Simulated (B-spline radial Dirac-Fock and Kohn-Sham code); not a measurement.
## Magnetic form factor of the 4d shell of Ra⁴⁵⁺

System: Ra⁴⁵⁺ in the configuration [Kr] 4d7.

These are calculated numbers from a B-spline atomic structure program; the model is configuration-average Dirac-Fock orbitals. ⟨j_K⟩ is the integral of the 4d radial density with the spherical Bessel function j_K(4πsr), s = sin θ/λ.

```
s (Å⁻¹)    ⟨j0⟩    ⟨j2⟩    ⟨j4⟩
      0  1.0000  0.0000  0.0000
   0.05  0.9976  0.0009  0.0000
    0.1  0.9906  0.0038  0.0000
   0.15  0.9789  0.0084  0.0000
    0.2  0.9628  0.0148  0.0001
   0.25  0.9425  0.0228  0.0002
    0.3  0.9181  0.0322  0.0004
   0.35  0.8900  0.0431  0.0007
    0.4  0.8585  0.0550  0.0012
   0.45  0.8240  0.0679  0.0018
    0.5  0.7868  0.0815  0.0027
    0.6  0.7063  0.1100  0.0054
    0.7  0.6202  0.1386  0.0094
    0.8  0.5322  0.1658  0.0149
    0.9  0.4452  0.1898  0.0220
      1  0.3623  0.2096  0.0306
    1.1  0.2855  0.2242  0.0405
    1.2  0.2168  0.2331  0.0515
    1.4  0.1075  0.2337  0.0750
    1.6  0.0369  0.2139  0.0974
```

Radial moments of the shell: ⟨r²⟩ = 0.1282, ⟨r⁴⟩ = 0.02403, ⟨r⁶⟩ = 0.005934 in powers of bohr.
